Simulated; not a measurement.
**Molecular dynamics of Rh**

input.yaml

```yaml
crystal:
  lattice:
    - [5.374012, 0.0, 0.0]
    - [0.0, 5.374012, 0.0]
    - [0.0, 0.0, 16.7]
  atoms:
    - { symbol: Rh, position: [0.25, 0.25, 0.0598802] }
    - { symbol: Rh, position: [0.75, 0.25, 0.0598802] }
    - { symbol: Rh, position: [0.25, 0.75, 0.0598802] }
    - { symbol: Rh, position: [0.75, 0.75, 0.0598802] }
    - { symbol: Rh, position: [0.00042738, -0.00035024, 0.17241233] }
    - { symbol: Rh, position: [0.50100848, -0.00012337, 0.17229837] }
    - { symbol: Rh, position: [0.00021599, 0.49908418, 0.17230272] }
    - { symbol: Rh, position: [0.50096303, 0.49911625, 0.17235519] }
    - { symbol: Rh, position: [0.25079532, 0.24901453, 0.28557373] }
    - { symbol: Rh, position: [0.75076549, 0.24931986, 0.28664857] }
    - { symbol: Rh, position: [0.25133654, 0.7488589, 0.28602139] }
    - { symbol: Rh, position: [0.75116476, 0.7492811, 0.28558521] }
    - { symbol: Rh, position: [0.00418868, -0.00401262, 0.40146789] }
    - { symbol: Rh, position: [0.49847979, -0.00383932, 0.40130334] }
    - { symbol: Rh, position: [0.00400308, 0.50172812, 0.40131361] }
    - { symbol: Rh, position: [0.49855689, 0.50160663, 0.40138819] }
    - { symbol: Rh, position: [0.7518852, 0.24836423, 0.49994329] }
basis:
  ecutwfc: 420.0
kpoints:
  mp_grid: { grid: [2, 2, 1] }
hamiltonian:
  xc: pbe
scf:
  occupations: { method: fermi_dirac, width: 0.05 }
  lower_state_search: "off"
md:
  timestep: 3
  n_steps: 300
  ensemble: nvt_langevin
  temperature: 1200.0
  initial_velocities: maxwell_boltzmann
  seed: 139202
  friction: 0.01
  constraints: [{ sites: [0, 1, 2, 3] }]
```

Command:

```bash
$ dft run input.yaml --threads 2 --pin off --max-ram 5120MiB --backend cpu --events-out ev --progress --plain --runs-dir out
```

It starts from a relaxed structure.

Output, in part (step lines):

```
md step     0: t =     0.00 fs  T =  1200.0 K  F+E_penalty+E_count = -108842.03347366 eV  E_kin = 2.016456 eV  (12 SCF iters)
md step     1: t =     3.00 fs  T =  1334.2 K  F+E_penalty+E_count = -108842.01585942 eV  E_kin = 2.241984 eV  (9 SCF iters)
md step     2: t =     6.00 fs  T =  1167.3 K  F+E_penalty+E_count = -108841.95954473 eV  E_kin = 1.961587 eV  (9 SCF iters)
md step     3: t =     9.00 fs  T =  1084.0 K  F+E_penalty+E_count = -108841.87238800 eV  E_kin = 1.821515 eV  (9 SCF iters)
md step     4: t =    12.00 fs  T =   969.0 K  F+E_penalty+E_count = -108841.75910172 eV  E_kin = 1.628309 eV  (9 SCF iters)
md step     5: t =    15.00 fs  T =   907.6 K  F+E_penalty+E_count = -108841.62364757 eV  E_kin = 1.525062 eV  (8 SCF iters)
md step     6: t =    18.00 fs  T =   797.1 K  F+E_penalty+E_count = -108841.47097504 eV  E_kin = 1.339425 eV  (8 SCF iters)
md step     7: t =    21.00 fs  T =   726.8 K  F+E_penalty+E_count = -108841.31206875 eV  E_kin = 1.221219 eV  (8 SCF iters)
[... lines left out ...]
md step   299: t =   897.00 fs  T =  1487.3 K  F+E_penalty+E_count = -108839.56203922 eV  E_kin = 2.499169 eV  (8 SCF iters)
md step   300: t =   900.00 fs  T =  1584.8 K  F+E_penalty+E_count = -108839.57467259 eV  E_kin = 2.663066 eV  (10 SCF iters)
```

The steps, from the saved trajectory:

```csv
time (fs),T (K),potential energy less start (eV)
0,1200,0.000
30,553,1.078
60,837,1.019
90,675,1.374
120,601,1.732
150,1048,1.019
180,1116,1.720
210,980,2.514
240,1380,2.456
270,1532,2.675
300,1229,3.209
330,1412,3.121
360,1162,2.813
390,1384,2.116
420,1093,2.097
450,1402,2.130
480,1319,2.439
510,1091,2.896
540,1233,2.665
570,1373,2.684
600,1108,2.327
630,1634,1.364
660,1010,2.204
690,1343,1.854
720,1487,2.055
750,1107,2.371
780,1344,2.373
810,1849,1.638
840,1298,2.055
870,1379,2.015
900,1585,2.459
```

The run went to its last step. A run of 0.9 ps of so small a system gives no equilibrium averages. Limits of this set-up: coarse k mesh, thin slab, slab without dipole correction.

Mean squared displacements from the first frame to the last: Rh 0.03 Å².

Last frame:

```xyz
17
Lattice="5.3740 0.0000 0.0000 0.0000 5.3740 0.0000 0.0000 0.0000 16.7000" Properties=species:S:1:pos:R:3
Rh 1.343 1.343 1.000
Rh 4.030 1.343 1.000
Rh 1.343 4.030 1.000
Rh 4.030 4.030 1.000
Rh 0.051 0.053 2.631
Rh 2.837 0.226 2.861
Rh 0.074 2.707 2.757
Rh 2.744 2.700 2.671
Rh 1.483 1.278 4.781
Rh 4.029 1.441 4.713
Rh 1.389 4.121 4.719
Rh 4.103 4.175 4.797
Rh -0.022 0.048 6.492
Rh 2.489 0.140 6.690
Rh 0.093 2.852 6.607
Rh 2.694 2.861 6.782
Rh 3.906 1.254 8.177
```

Time of the run: 23 min on 2 threads of Intel(R) Xeon(R) 6975P-C (Granite Rapids), on a shared host, peak memory 1.5 GiB.
